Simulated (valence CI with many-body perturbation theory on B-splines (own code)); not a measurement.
# E1 transitions of Bk⁶⁴⁺

Calculated by valence CI with perturbative core correlation (CI+MBPT): five valence electrons over a frozen Dirac-Fock core [Ar] 3d10, radial functions for each j: 9 s, 9 p, 8 d, 6 f, 3 g, 1 h, with the one-electron correlation potential Σ1 (screened to all orders), the two-electron term Σ2, the three-electron term Σ3, Breit, model QED; selected single and double excitations, second order for the rest (own B-spline code, finite nucleus).

No measured spectrum was set against this ion. As an estimate, large intervals hold to a few tenths of a per cent, small ones and those within an open d or f shell to about a per cent. Among the levels kept, up to 520 cm⁻¹ of a level comes from second order outside the variational space, and about a tenth of that is noise between levels of different J, which matters for small intervals.

Lines 101 to 150 of 221 in falling wavelength, among levels below 74.400 Ry, chosen from the strongest by gf and those to the six lowest levels. Wavelengths and rates use the calculated energies. Electric multipoles are in the length gauge, E1 and E2 with the static RPA response of the core. Weak lines are less certain than strong ones. Lines between different terms over intervals too small for the method are left out, as are lines whose strength nearly cancels. Where a level lies close to another of its J and parity, the split of strength between their lines is uncertain. The highest levels of a list are the least certain.

Levels are named by their leading jj configuration (3d3/2^4 stands for four electrons in 3d with j = 3/2), which in mixed levels can hold well under half, so a name can repeat and another be missing. Letters in brackets count levels of one name in rising energy.

| λ vac (Å) | Upper | Lower | A (s⁻¹) | S (a.u.) with core polarisation | S without |
| --- | --- | --- | --- | --- | --- |
| 38.09 | (4s^2 4p1/2 4p3/2 4f5/2) J=5/2 [b] | (4s^2 4p1/2 4p3/2 4d3/2) J=3/2 [b] | 1.33e+11 | 2.18e-02 | 2.27e-02 |
| 38.06 | (4s^2 4p1/2 4p3/2 4d5/2) J=5/2 [a] | (4s^2 4p1/2 4p3/2^2) J=5/2 | 4.45e+11 | 7.27e-02 | 7.57e-02 |
| 38.06 | (4s^2 4p1/2 4p3/2 4f5/2) J=7/2 [a] | (4s^2 4p1/2 4p3/2 4d3/2) J=5/2 [b] | 6.42e+10 | 1.40e-02 | 1.46e-02 |
| 38.03 | (4s^2 4p1/2 4p3/2 4f5/2) J=5/2 [a] | (4s^2 4p1/2 4p3/2 4d3/2) J=5/2 [b] | 1.04e+11 | 1.69e-02 | 1.76e-02 |
| 37.99 | (4s^2 4p1/2 4d3/2 4d5/2) J=9/2 | (4s^2 4p1/2 4p3/2 4d3/2) J=7/2 | 2.59e+11 | 7.00e-02 | 7.30e-02 |
| 37.70 | (4s^2 4p1/2 4p3/2 4f5/2) J=5/2 [b] | (4s^2 4p1/2 4p3/2 4d3/2) J=5/2 [b] | 1.53e+11 | 2.43e-02 | 2.53e-02 |
| 37.51 | (4s^2 4p1/2 4p3/2 4d5/2) J=3/2 [a] | (4s^2 4p1/2 4p3/2^2) J=3/2 | 6.05e+11 | 6.31e-02 | 6.58e-02 |
| 37.49 | (4s^2 4p1/2 4d3/2 4d5/2) J=7/2 | (4s^2 4p1/2 4p3/2 4d3/2) J=5/2 [a] | 3.35e+11 | 6.98e-02 | 7.27e-02 |
| 37.44 | (4s 4p1/2^2 4p3/2 4d5/2) J=5/2 [a] | (4s 4p1/2^2 4p3/2^2) J=5/2 | 6.51e+11 | 1.01e-01 | 1.05e-01 |
| 37.44 | (4s 4p1/2^2 4p3/2 4d5/2) J=1/2 | (4s 4p1/2^2 4p3/2^2) J=3/2 | 8.89e+10 | 4.61e-03 | 4.80e-03 |
| 37.35 | (4s^2 4p1/2 4d3/2 4d5/2) J=5/2 | (4s^2 4p1/2 4p3/2 4d3/2) J=3/2 [a] | 2.79e+11 | 4.30e-02 | 4.49e-02 |
| 37.24 | (4s^2 4p1/2 4d3/2 4d5/2) J=3/2 [b] | (4s^2 4p1/2 4p3/2 4d3/2) J=1/2 [b] | 2.84e+11 | 2.90e-02 | 3.02e-02 |
| 37.23 | (4s 4p1/2^2 4p3/2 4d5/2) J=1/2 | (4s 4p1/2^2 4p3/2^2) J=1/2 | 1.03e+12 | 5.26e-02 | 5.48e-02 |
| 37.21 | (4s^2 4p1/2^2 4d5/2) J=5/2 | (4s^2 4p1/2^2 4p3/2) J=3/2 | 9.22e+11 | 1.41e-01 | 1.47e-01 |
| 37.20 | (4s^2 4p1/2 4d3/2 4d5/2) J=5/2 | (4s^2 4p1/2 4p3/2 4d3/2) J=5/2 [a] | 4.85e+11 | 7.39e-02 | 7.71e-02 |
| 37.19 | (4s^2 4p1/2 4p3/2 4d5/2) J=5/2 [a] | (4s^2 4p1/2 4p3/2^2) J=3/2 | 1.80e+11 | 2.75e-02 | 2.86e-02 |
| 37.12 | (4s^2 4p1/2 4d3/2 4d5/2) J=3/2 [b] | (4s^2 4p1/2 4p3/2 4d3/2) J=3/2 [b] | 4.35e+11 | 4.39e-02 | 4.57e-02 |
| 37.04 | (4s 4p1/2^2 4p3/2 4d5/2) J=3/2 [b] | (4s 4p1/2^2 4p3/2^2) J=3/2 | 1.25e+11 | 1.26e-02 | 1.31e-02 |
| 36.95 | (4s^2 4p1/2 4p3/2 4d5/2) J=3/2 [b] | (4s^2 4p1/2 4p3/2^2) J=1/2 | 9.65e+11 | 9.61e-02 | 1.00e-01 |
| 36.87 | (4s^2 4p1/2 4d3/2 4d5/2) J=3/2 [a] | (4s^2 4p1/2 4p3/2 4d3/2) J=1/2 [a] | 2.75e+11 | 2.72e-02 | 2.84e-02 |
| 36.86 | (4s^2 4p1/2 4d3/2 4d5/2) J=3/2 [a] | (4s^2 4p1/2 4p3/2 4d3/2) J=3/2 [a] | 6.62e+11 | 6.55e-02 | 6.83e-02 |
| 36.84 | (4s 4p1/2^2 4p3/2 4d5/2) J=3/2 [b] | (4s 4p1/2^2 4p3/2^2) J=1/2 | 7.94e+11 | 7.84e-02 | 8.16e-02 |
| 36.74 | (4s^2 4p1/2 4p3/2 4d5/2) J=1/2 | (4s^2 4p1/2 4p3/2^2) J=1/2 | 1.27e+12 | 6.20e-02 | 6.47e-02 |
| 36.71 | (4s^2 4p1/2 4d3/2 4d5/2) J=3/2 [a] | (4s^2 4p1/2 4p3/2 4d3/2) J=5/2 [a] | 1.36e+11 | 1.33e-02 | 1.39e-02 |
| 36.66 | (4s 4p1/2^2 4p3/2 4d5/2) J=5/2 [b] | (4s 4p1/2^2 4p3/2^2) J=3/2 | 1.60e+12 | 2.34e-01 | 2.44e-01 |
| 36.65 | (4s 4p1/2^2 4p3/2 4d5/2) J=7/2 [a] | (4s 4p1/2^2 4p3/2^2) J=5/2 | 9.79e+11 | 1.90e-01 | 1.98e-01 |
| 36.63 | (4s^2 4p1/2 4d3/2 4d5/2) J=1/2 | (4s^2 4p1/2 4p3/2 4d3/2) J=1/2 [a] | 9.50e+11 | 4.61e-02 | 4.81e-02 |
| 36.63 | (4s^2 4p1/2 4d3/2 4d5/2) J=1/2 | (4s^2 4p1/2 4p3/2 4d3/2) J=3/2 [a] | 2.66e+11 | 1.29e-02 | 1.35e-02 |
| 36.50 | (4s^2 4p1/2 4p3/2 4d5/2) J=5/2 [b] | (4s^2 4p1/2 4p3/2^2) J=5/2 | 3.39e+11 | 4.89e-02 | 5.10e-02 |
| 36.48 | (4s 4p1/2^2 4p3/2 4d5/2) J=3/2 [a] | (4s 4p1/2^2 4p3/2^2) J=5/2 | 1.45e+11 | 1.39e-02 | 1.45e-02 |
| 36.26 | (4s^2 4p1/2 4p3/2 4d5/2) J=7/2 [b] | (4s^2 4p1/2 4p3/2^2) J=5/2 | 1.72e+12 | 3.24e-01 | 3.38e-01 |
| 35.86 | (4s^2 4p1/2 4p3/2 4d5/2) J=3/2 [b] | (4s^2 4p1/2 4p3/2^2) J=5/2 | 1.54e+11 | 1.40e-02 | 1.46e-02 |
| 35.70 | (4s^2 4p1/2 4p3/2 4d5/2) J=5/2 [b] | (4s^2 4p1/2 4p3/2^2) J=3/2 | 1.86e+12 | 2.51e-01 | 2.61e-01 |
| 35.61 | (4s 4p1/2^2 4p3/2 4d5/2) J=7/2 [b] | (4s 4p1/2^2 4p3/2^2) J=5/2 | 6.55e+11 | 1.17e-01 | 1.22e-01 |
| 35.55 | (4s^2 4p1/2 4p3/2 4f5/2) J=7/2 [b] | (4s^2 4p1/2 4p3/2 4d3/2) J=7/2 | 4.31e+10 | 7.64e-03 | 7.94e-03 |
| 35.08 | (4s^2 4p1/2 4p3/2 4d5/2) J=3/2 [b] | (4s^2 4p1/2 4p3/2^2) J=3/2 | 2.59e+08 | 2.21e-05 | 2.29e-05 |
| 34.96 | (4s^2 4p1/2^2 4f5/2) J=5/2 | (4s^2 4p1/2^2 4d3/2) J=3/2 | 7.48e+11 | 9.47e-02 | 9.87e-02 |
| 34.96 | (4s^2 4p1/2 4p3/2 4f5/2) J=5/2 [a] | (4s^2 4p1/2 4p3/2 4d3/2) J=3/2 [a] | 7.27e+11 | 9.20e-02 | 9.58e-02 |
| 34.89 | (4s^2 4p1/2 4p3/2 4d5/2) J=1/2 | (4s^2 4p1/2 4p3/2^2) J=3/2 | 1.47e+11 | 6.16e-03 | 6.43e-03 |
| 34.85 | (4s^2 4p1/2 4p3/2 4f5/2) J=7/2 [a] | (4s^2 4p1/2 4p3/2 4d3/2) J=5/2 [a] | 5.07e+11 | 8.47e-02 | 8.83e-02 |
| 34.73 | (4s^2 4p1/2 4p3/2 4f5/2) J=7/2 [b] | (4s^2 4p1/2 4p3/2 4d3/2) J=5/2 [a] | 6.16e+11 | 1.02e-01 | 1.06e-01 |
| 34.67 | (4s^2 4p1/2 4p3/2 4f5/2) J=5/2 [b] | (4s^2 4p1/2 4p3/2 4d3/2) J=3/2 [a] | 2.34e+11 | 2.88e-02 | 3.01e-02 |
| 34.67 | (4s^2 4p1/2 4p3/2 4f5/2) J=3/2 | (4s^2 4p1/2 4p3/2 4d3/2) J=1/2 [a] | 6.86e+11 | 5.64e-02 | 5.88e-02 |
| 34.67 | (4s^2 4p1/2 4p3/2 4f5/2) J=3/2 | (4s^2 4p1/2 4p3/2 4d3/2) J=3/2 [a] | 8.91e+10 | 7.33e-03 | 7.63e-03 |
| 34.54 | (4s^2 4p1/2 4p3/2 4f5/2) J=5/2 [b] | (4s^2 4p1/2 4p3/2 4d3/2) J=5/2 [a] | 9.71e+10 | 1.18e-02 | 1.23e-02 |
| 34.51 | (4s 4p1/2^2 4p3/2 4d5/2) J=3/2 [b] | (4s 4p1/2^2 4p3/2^2) J=5/2 | 4.97e+10 | 4.03e-03 | 4.21e-03 |
| 34.18 | (4s 4p1/2^2 4p3/2 4d5/2) J=5/2 [b] | (4s 4p1/2^2 4p3/2^2) J=5/2 | 7.33e+10 | 8.67e-03 | 9.06e-03 |
| 30.70 | (4s^2 4p1/2 4p3/2 4f5/2) J=5/2 [a] | (4s 4p1/2^2 4p3/2^2) J=3/2 | 5.26e+10 | 4.50e-03 | 4.70e-03 |
| 26.21 | (4s 4p1/2^2 4p3/2 4d3/2) J=5/2 [a] | (4s^2 4p1/2^2 4d5/2) J=5/2 | 7.53e+08 | 4.01e-05 | 4.19e-05 |
| 26.16 | (4s 4p1/2^2 4p3/2 4d3/2) J=3/2 [a] | (4s^2 4p1/2^2 4d5/2) J=5/2 | 7.98e+07 | 2.82e-06 | 2.94e-06 |

Run time: the calculation behind this took 4.3 min of wall time on one thread of Arm Neoverse V1. The host was shared with other jobs, which can slow a run.
